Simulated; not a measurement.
Values are calculated unless marked as measured or tabulated.
Tb+, 64 electrons, occupied as [Xe] 4f9 6s1 (the NIST ground configuration).

Level of theory: Dirac Kohn-Sham, BP86, spin-unpolarised, spherical densities, finite nucleus; open shells fill j = l - 1/2 first; Fermi nuclear charge, rms radius 5.06 fm (a radial shooting solver on a logarithmic mesh with Libxc functionals).

Energy parts (Ry):
total: -23438.8424
kinetic: 25630.1396
electron-nucleus: -57664.9022
Hartree: 9113.4299
exchange-correlation: -517.5097

Orbitals (lengths in bohr, moments of r in powers of bohr; r(max) is where P^2 peaks; r(90%) holds 90 % of the orbital's charge):
orbital,occ.,eigenvalue (Ry),r(90%),<r>,r(max),<1/r>,small-component weight
1s1/2,2,-3807.899,0.0389,0.02151,0.01364,73.10,5.88e-02
2s1/2,2,-631.2767,0.142,0.09095,0.07766,17.48,1.30e-02
2p1/2,2,-599.9952,0.125,0.07588,0.05858,17.46,1.31e-02
2p3/2,4,-545.1008,0.134,0.08283,0.06451,15.35,1.21e-02
3s1/2,2,-140.3619,0.351,0.2389,0.2200,6.377,4.14e-03
3p1/2,2,-126.7430,0.343,0.2286,0.2073,6.293,4.08e-03
3p3/2,4,-115.4121,0.362,0.2418,0.2197,5.760,3.81e-03
3d3/2,4,-91.92273,0.334,0.2141,0.1743,5.640,3.69e-03
3d5/2,6,-89.45092,0.339,0.2182,0.1778,5.508,3.61e-03
4s1/2,2,-28.16425,0.778,0.5415,0.5051,2.664,1.32e-03
4p1/2,2,-22.82708,0.805,0.5528,0.5088,2.556,1.24e-03
4p3/2,4,-20.30511,0.848,0.5830,0.5354,2.374,1.14e-03
4d3/2,4,-11.51298,0.930,0.6179,0.5421,2.153,9.70e-04
4d5/2,6,-11.05772,0.946,0.6286,0.5507,2.108,9.43e-04
5s1/2,2,-3.96151,1.92,1.328,1.183,1.004,2.70e-04
5p1/2,2,-2.52966,2.21,1.500,1.294,0.8786,2.10e-04
5p3/2,4,-2.20770,2.37,1.604,1.376,0.8133,1.85e-04
4f5/2,6,-0.72178,1.57,0.8951,0.5531,1.518,5.36e-04
4f7/2,3,-0.66424,1.62,0.9153,0.5583,1.493,5.22e-04
6s1/2,1,-0.65582,5.43,3.743,3.286,0.3354,3.43e-05

The highest occupied level is 6s1/2 at -8.923 eV. For comparison, the ionisation energy in NIST's Atomic Spectra Database is 11.51 eV (semi-empirical). In exact Kohn-Sham theory the highest level is minus the ionisation energy, but local and semilocal functionals leave it too shallow, through self-interaction and a potential that decays too fast; potentials with the right tail come closer. The electron density at the nucleus is 6.87e+05 e/bohr^3.

Beside tabulated values, note that spin-unpolarised runs miss the spin-polarisation part of the exchange energy of open shells.

The run behind this took 0.13 s on one thread (processor not recorded).
